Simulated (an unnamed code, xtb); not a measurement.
# CH6ClNSi3: 5 structures ranked

5 gas-phase structures of CH6ClNSi3, from a drawn sample of its isomers (lower ones may exist). Each was relaxed with GFN2-xTB; where two conformers were screened, the lower at r2SCAN-D4/def2-SVP is listed:

A. `N#C[Si@@H]([SiH3])[SiH2]Cl`, a singlet
B. `N#C[Si]([SiH3])([SiH3])Cl`, a singlet
C. `N#C[SiH2][SiH2][SiH2]Cl`, a singlet
D. `N#C[SiH2][Si@@H]([SiH3])Cl`, a singlet
E. `N#C[Si@@H](Cl)[SiH2][SiH3]`, a singlet

Problem. Make a reasoned guess at their ranking by r2SCAN-D4/def2-SVP single-point energy.

Solution. Calculated order at r2SCAN-D4/def2-SVP: E (0.0), C (0.4), A (0.7), B (0.8), D (1.5) kcal/mol. Less than 1 kcal/mol parts E and C; C and A; A and B; B and D, so the order within those pairs means little.

Energies above the lowest of each column, in kcal/mol; the last columns are at B3LYP/def2-SVP geometries:

```tsv
structure	GFN2-xTB	HF/STO-3G	r2SCAN-D4/def2-SVP	B3LYP/def2-SVP	CCSD(T)/def2-SVP + ΔMP2/def2-TZVPP
E	2.4	2.5	0.0	0.2	0.3
C	1.0	0.0	0.4	0.0	0.0
A	0.0	0.0	0.7	0.1	0.2
B	1.6	1.1	0.8	0.9	1.0
D	1.0	0.2	1.5	1.0	1.1
```

CCSD(T)/def2-SVP + ΔMP2/def2-TZVPP has A and B and C and E within 1 kcal/mol of each other at the bottom, and every level picks one of them. CCSD(T)/def2-SVP + ΔMP2/def2-TZVPP orders those it was run on as C (0.0), A (0.2), E (0.3), B (1.0), D (1.1) kcal/mol. Less than 1 kcal/mol parts C and A; A and E; E and B; B and D, so the order within those pairs means little. Flexible structures stand in one conformer each, not always the lowest. ΔMP2 is the change of the MP2 energy from the smaller to the larger basis.

Over these structures GFN2-xTB departs from r2SCAN-D4/def2-SVP by 0.9 kcal/mol on average once a common shift is removed. The r2SCAN-D4/def2-SVP energy: about 2 s on a shared host (unnamed code).

Hardware used for the timed runs behind this: 2 threads of Intel Xeon Platinum 8375C (Ice Lake). The machines were shared, and the unnamed code was a development build.
